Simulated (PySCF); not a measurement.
Intended: C3H7O (SMILES C[CH-]OC), charge -1, singlet, geometry from GFN2-xTB (in this run its highest filled SCF level lies above zero, so its values depend strongly on the basis, on diffuse functions most of all), PySCF with TPSS/6-31G.

Here is a job for PySCF.
```python
from pyscf import gto, scf, dft

mol = gto.Mole()
mol.atom = '''
O     0.27524919   -0.58420743   -0.62303532
C     0.09401883    0.90333784   -0.29403238
C     1.02460482   -1.20359562    0.34229042
C    -1.27934567    1.02284955    0.39588235
H    -0.06509560    1.31189351   -1.33559503
H     1.24877528   -2.23160334    0.01033964
H     1.98223373   -0.68204747    0.53292018
H     0.94618777   -1.21449081    0.48859702
H    -2.14125770    0.55895431   -0.13156786
H    -1.24810032    0.57100939    1.39663175
H    -1.51604143    2.08613261    0.52904382
'''
mol.basis = '6-31g'
mol.charge = -1
mol.spin = 0
mol.verbose = 4
mol.build()

mf = dft.RKS(mol)
mf.xc = 'tpss'
mf.kernel()
```

It wrote (shortened):

```
PySCF version 2.14.0

[INPUT] verbose = 4
[INPUT] num. atoms = 11
[INPUT] num. electrons = 34
[INPUT] charge = -1
[INPUT] spin (= nelec alpha-beta = 2S) = 0
[INPUT] symmetry False subgroup None
[INPUT] Mole.unit = angstrom
[INPUT] Symbol           X                Y                Z      unit          X                Y                Z       unit  Magmom
[...]
nuclear repulsion = 141.378051487101
number of shells = 34
number of NR pGTOs = 116
number of NR cGTOs = 50
basis = 6-31g
ecp = {}

******** <class 'pyscf.dft.rks.RKS'> ********
method = RKS
initial guess = minao
damping factor = 0
level_shift factor = 0
DIIS = <class 'pyscf.scf.diis.CDIIS'>
diis_start_cycle = 1
diis_space = 8
diis_damp = 0
SCF conv_tol = 1e-09
SCF conv_tol_grad = None
SCF max_cycles = 50
direct_scf = True
direct_scf_tol = 1e-13
XC library pyscf.dft.libxc version 7.1.2
    S. Lehtola, C. Steigemann, M. J. T. Oliveira, and M. A. L. Marques,  SoftwareX 7, 1–5 (2018)
XC functionals = tpss
    J. Tao, J. P. Perdew, V. N. Staroverov, and G. E. Scuseria,  Phys. Rev. Lett. 91, 146401 (2003)
    J. P. Perdew, J. Tao, V. N. Staroverov, and G. E. Scuseria,  J. Chem. Phys. 120, 6898 (2004)
    J. Tao, J. P. Perdew, V. N. Staroverov, and G. E. Scuseria,  Phys. Rev. Lett. 91, 146401 (2003)
    J. P. Perdew, J. Tao, V. N. Staroverov, and G. E. Scuseria,  J. Chem. Phys. 120, 6898 (2004)
radial grids:
    Treutler-Ahlrichs [JCP 102, 346 (1995); DOI:10.1063/1.469408] (M4) radial grids

becke partition: Becke, JCP 88, 2547 (1988); DOI:10.1063/1.454033
pruning grids: <function nwchem_prune>
grids dens level: 3
symmetrized grids: False
atomic radii adjust function: <function treutler_atomic_radii_adjust>
small_rho_cutoff = 0
Set gradient conv threshold to 3.16228e-05
Initial guess from minao.
tot grids = 125096
init E= -185.670943850899
[...]
cycle= 1 E= -183.547189696956  delta_E= 2.12  |g|= 1.12  |ddm|= 19.5
[...]
cycle= 2 E= -182.985375818894  delta_E= 0.562  |g|= 1.77  |ddm|= 76.3
[...]
cycle= 3 E= -183.8937506817  delta_E= -0.908  |g|= 0.219  |ddm|= 68.5
[...]
cycle= 4 E= -183.897809787694  delta_E= -0.00406  |g|= 0.187  |ddm|= 3.42
[...]
cycle= 5 E= -183.90465454043  delta_E= -0.00684  |g|= 0.0236  |ddm|= 1.39
[...]
cycle= 6 E= -183.904821718479  delta_E= -0.000167  |g|= 0.00795  |ddm|= 0.101
[...]
cycle= 7 E= -183.904838042518  delta_E= -1.63e-05  |g|= 0.00106  |ddm|= 0.0504
[...]
cycle= 8 E= -183.904838499856  delta_E= -4.57e-07  |g|= 0.000398  |ddm|= 0.0288
[...]
cycle= 9 E= -183.904838539829  delta_E= -4e-08  |g|= 0.000172  |ddm|= 0.00555
[...]
cycle= 10 E= -183.904838548671  delta_E= -8.84e-09  |g|= 1.42e-05  |ddm|= 0.00115
[...]
cycle= 11 E= -183.904838548747  delta_E= -7.59e-11  |g|= 1.8e-06  |ddm|= 0.000239
[...]
Extra cycle  E= -183.904838548747  delta_E= -3.98e-13  |g|= 2.79e-06  |ddm|= 8.66e-05
converged SCF energy = -183.904838548747
```

### Question
What went wrong, and how is it mended?

### Answer
Atom 8 was placed far too close to atom 3. The run ends without an error, but with the wrong result: -183.90484 Eh against -193.61450 Eh for the correct input (9.71 Eh). Signs: nuclear repulsion 141.38 Eh in place of 123.84 Eh. Mend: move it back to a bonding distance.
```diff
 mol.atom = '''
-O     0.27524919   -0.58420743   -0.62303532
-C     0.09401883    0.90333784   -0.29403238
-C     1.02460482   -1.20359562    0.34229042
-C    -1.27934567    1.02284955    0.39588235
-H    -0.06509560    1.31189351   -1.33559503
-H     1.24877528   -2.23160334    0.01033964
-H     1.98223373   -0.68204747    0.53292018
-H     0.94618777   -1.21449081    0.48859702
-H    -2.14125770    0.55895431   -0.13156786
-H    -1.24810032    0.57100939    1.39663175
-H    -1.51604143    2.08613261    0.52904382
+    O     0.275249   -0.584207   -0.623035
+    C     0.094019    0.903338   -0.294032
+    C     1.024605   -1.203596    0.342290
+    C    -1.279346    1.022850    0.395882
+    H    -0.065096    1.311894   -1.335595
+    H     1.248775   -2.231603    0.010340
+    H     1.982234   -0.682047    0.532920
+    H     0.501825   -1.276230    1.317668
+    H    -2.141258    0.558954   -0.131568
+    H    -1.248100    0.571009    1.396632
+    H    -1.516041    2.086133    0.529044
 '''
```
